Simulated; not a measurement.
Species: Th XLIII. Configuration: [Kr] 4d10 4f2.

Calculated with a radial shooting solver on a logarithmic mesh with Libxc functionals: scalar-relativistic Kohn-Sham, r2SCAN, spin-polarised, spherical densities, finite nucleus; open shells are filled with parallel spins first (spin-orbit coupling, left out, can overturn this in heavy ions); meta-GGA in the generalised Kohn-Sham scheme; Fermi nuclear charge, rms radius 5.7848 fm.

Energy parts (eV):
part                       energy
total                  -690112.02
kinetic                 808218.30
electron-nucleus      -1652240.58
Hartree                 164265.09
exchange-correlation    -10354.83

Orbitals (lengths in bohr, moments of r in powers of bohr; <r^-3> diverges for s and p1/2; r(max) is where P^2 peaks):
\begin{tabular}{lrrrrrr}
orbital & occ. & eigenvalue (eV) & <1/r> & r(max) & <r^-3> & <r> \\ \hline
1s up & 1 & -111823.8 & 117.9 & 0.008451 & - & 0.01410 \\
1s down & 1 & -111823.8 & 117.9 & 0.008451 & - & 0.01410 \\
2s up & 1 & -22228.74 & 27.80 & 0.04994 & - & 0.05922 \\
2s down & 1 & -22228.66 & 27.80 & 0.04994 & - & 0.05922 \\
2p up & 3 & -18901.22 & 23.49 & 0.04243 & 43300 & 0.05487 \\
2p down & 3 & -18901.13 & 23.49 & 0.04243 & 43300 & 0.05487 \\
3s up & 1 & -6905.171 & 10.34 & 0.1409 & - & 0.1519 \\
3s down & 1 & -6900.541 & 10.34 & 0.1408 & - & 0.1518 \\
3p up & 3 & -5969.381 & 9.116 & 0.1429 & 10580 & 0.1553 \\
3p down & 3 & -5964.524 & 9.122 & 0.1429 & 10600 & 0.1552 \\
3d up & 5 & -5135.522 & 8.462 & 0.1169 & 1194 & 0.1411 \\
3d down & 5 & -5131.787 & 8.468 & 0.1168 & 1196 & 0.1410 \\
4s up & 1 & -2904.723 & 4.766 & 0.3058 & - & 0.3148 \\
4s down & 1 & -2898.651 & 4.758 & 0.3059 & - & 0.3151 \\
4p up & 3 & -2574.265 & 4.296 & 0.3220 & 3220 & 0.3315 \\
4p down & 3 & -2568.661 & 4.289 & 0.3221 & 3208 & 0.3318 \\
4d up & 5 & -2245.181 & 3.973 & 0.3192 & 351.5 & 0.3335 \\
4d down & 5 & -2239.389 & 3.966 & 0.3194 & 350.0 & 0.3339 \\
4f up & 2 & -1926.770 & 3.713 & 0.2669 & 85.82 & 0.3109 \\
4f down & 0 & -1919.599 & 3.709 & 0.2671 & 85.66 & 0.3113 \\
\end{tabular}

The highest occupied level is 4f up at -1926.8 eV. Summed over all electrons, <r^2> = 2.946 bohr^2, which gives a Langevin (diamagnetic) susceptibility term of -2.33 x 10^-6 cm^3/mol. The spin density at the nucleus is -26.6 e/bohr^3 (1s 0.1, 2s -6.9, 3s -105.0, 4s 85.2). Spin moment in Bohr magnetons: 2. For comparison, the ionisation energy in NIST's Atomic Spectra Database is 1980 eV (theoretical). In exact Kohn-Sham theory the highest level is minus the ionisation energy, but local and semilocal functionals leave it too shallow, through self-interaction and a potential that decays too fast; potentials with the right tail come closer.

The calculation behind this needed 0.12 s of wall time on one thread (processor not recorded).
